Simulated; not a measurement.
Q: Name a neutral molecule of C, S and H with HOMO energy (B3LYP/def2-TZVPP) between -6.15 and -5.85 eV and HOMO–LUMO gap (PBE/def2-TZVPP) between 4.75 and 5.05 eV (PBE0-D4/def2-TZVP geometry).

A: `C1CCSC1` (-5.87 eV, 4.91 eV); `CC1CCCS1` (-5.87 eV, 4.81 eV); `CCCCSCCCC` (-5.90 eV, 4.94 eV); `CCCCCSCCCCC` (-5.91 eV, 4.98 eV); `CC(C)CCSCCC(C)C` (-5.94 eV, 4.92 eV). Other molecules can fit too; these were computed, each in one conformer that needn't be the lowest.

B3LYP here is the variant with VWN-RPA as its local correlation; programs differ in this.

Wall times of runs on species here: PBE0-D4/def2-TZVP vibrational analysis (2 runs), 3 to 3.5 min each. They ran on 2 to 4 threads of AMD EPYC 7R13 or Arm Neoverse V2, plus one NVIDIA H100 GPU for one of the runs. Shared hosts and GPUs; development build.
